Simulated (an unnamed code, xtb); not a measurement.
One start, two levels: Cl2H4OSi2 (intended: SMILES [SiH3]O[SiH](Cl)Cl), force-field geometry of the drawing.

```xyz
9

Si     0.4884    -0.9806     0.8942
O      0.3322     0.7351     0.8415
Si    -0.3968     1.1522    -0.6673
Cl    -2.3251     0.3427    -0.8534
Cl     0.7991     0.5829    -2.2964
H      1.3561    -1.4588    -0.1931
H     -0.8308    -1.6269     0.8171
H      1.1078    -1.3619     2.1717
H     -0.5310     2.6156    -0.7143
```
Charge 0, spin multiplicity 1.

With GFN2-xTB as run in xtb 6.7.1 the first stationary point (minimum) lies 21.3 kcal/mol below the start; the intended bonds are there; point group Cs.

Task: What does B3LYP (VWN5)/def2-TZVP, restricted in the unnamed code give from the same start?

Result: The same connectivity: the first stationary point (very flat minimum (lowest mode 18 cm⁻¹; its symmetry is not resolved)) lies 15.4 kcal/mol below the start; the intended bonds are there; point group Cs.
Bond lengths (Å): Si1–O2 1.651, Si1–H6 1.479, Si1–H7 1.479, Si1–H8 1.477, O2–Si3 1.609, Si3–Cl4 2.054, Si3–Cl5 2.054, Si3–H9 1.464; angles (°): O2–Si1–H6 109.5, O2–Si1–H7 109.5, O2–Si1–H8 107.4, H6–Si1–H7 110.0, H6–Si1–H8 110.2, H7–Si1–H8 110.2, Si1–O2–Si3 154.4, O2–Si3–Cl4 110.2, O2–Si3–Cl5 110.2, O2–Si3–H9 109.9, Cl4–Si3–Cl5 108.7, Cl4–Si3–H9 108.9, Cl5–Si3–H9 108.9.  Bonds are judged by distance (1.2 times the sum of covalent radii, 1.32 for bridging hydrogen, 1.5 where pieces are held stiffly; atoms across a flat four-ring of two O, N, S or halogen bridges, and doubly bridged s-block atoms, are not joined).
